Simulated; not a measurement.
Cf34+, configuration [Kr] 4d10 4f14 5s2 5p2. All-electron calculation, scalar-relativistic Kohn-Sham, SCAN, spin-polarised, spherical densities, finite nucleus; open shells are filled with parallel spins first (spin-orbit coupling, left out, can overturn this in heavy ions); meta-GGA in the generalised Kohn-Sham scheme; Fermi nuclear charge, rms radius 5.84 fm (estimated from 0.836 A^(1/3) + 0.57 fm). Program: a radial shooting solver on a logarithmic mesh with Libxc functionals.

Unscreened Slater integrals over Kohn-Sham orbitals (hartree). They are taken over the spin-up orbitals.

F0(5p,5p): 1.5049
F2(5p,5p): 0.80972
F0(5p,5s): 1.5639
G1(5p,5s): 1.0353
F0(5p,4f): 1.8324
F2(5p,4f): 0.61321
G2(5p,4f): 0.18356
G4(5p,4f): 0.17433
F0(5p,4d): 1.8198
F2(5p,4d): 0.63288
G1(5p,4d): 0.17866
G3(5p,4d): 0.18352
F0(5s,5s): 1.6351
F0(5s,4f): 1.9558
G3(5s,4f): 0.22686
F0(5s,4d): 1.9410
G2(5s,4d): 0.23838
F0(4f,4f): 2.9691
F2(4f,4f): 1.5576
F4(4f,4f): 1.0125
F6(4f,4f): 0.73941
F0(4f,4d): 2.8690
F2(4f,4d): 1.4309
F4(4f,4d): 0.92897
G1(4f,4d): 1.5247
G3(4f,4d): 1.0311
G5(4f,4d): 0.75119
F0(4d,4d): 2.8208
F2(4d,4d): 1.4391
F4(4d,4d): 0.97474

Derived for the open shells (J is the average intra-shell exchange parameter used in DFT+U). 5p: J = F2/5 = 0.1619 hartree.

Timing: the run behind this took 0.29 s of wall time on one thread (processor not recorded).
